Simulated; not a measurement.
Spin states of OsC, started linear. Each multiplicity (1, 3, 5, 7) was relaxed separately from this start (or a copy with other small noise):

```xyz
2

Os    -0.0105     0.0307    -1.1229
C      0.0105    -0.0307     1.1229
```

Charge 0. Energies are electronic, without zero-point terms. Only these multiplicities were tried. The multiplicity alone is fixed; the spatial state is the one that the search reached.

Results with PBE0/def2-TZVP with def2 ECPs (restricted for the singlet, unrestricted otherwise):

| state | ΔE (kcal/mol) | <S²> | point group | bonding | Hessian |
|---|---|---|---|---|---|
| singlet | 31.3 | 0.00 | C∞v | same bonds | minimum |
| triplet | 0.0 | 2.04 | C∞v | same bonds | minimum |
| quintet | 39.8 | 6.04 | C∞v | same bonds | minimum |
| septet | 88.3 | 12.02 | C∞v | same bonds | minimum |

- singlet: Bond lengths (Å): Os1–C2 1.629.
- triplet: Bond lengths (Å): Os1–C2 1.653.
- quintet: Distances (Å): Os1–C2 1.712.
- septet: Bonds (Å): Os1–C2 1.844.

Spin–orbit coupling is left out, which matters for heavy atoms.
singlet: A triplet lies lower and the symmetry allows degenerate orbitals, so this restricted singlet may rest on one determinant of a state that needs two.
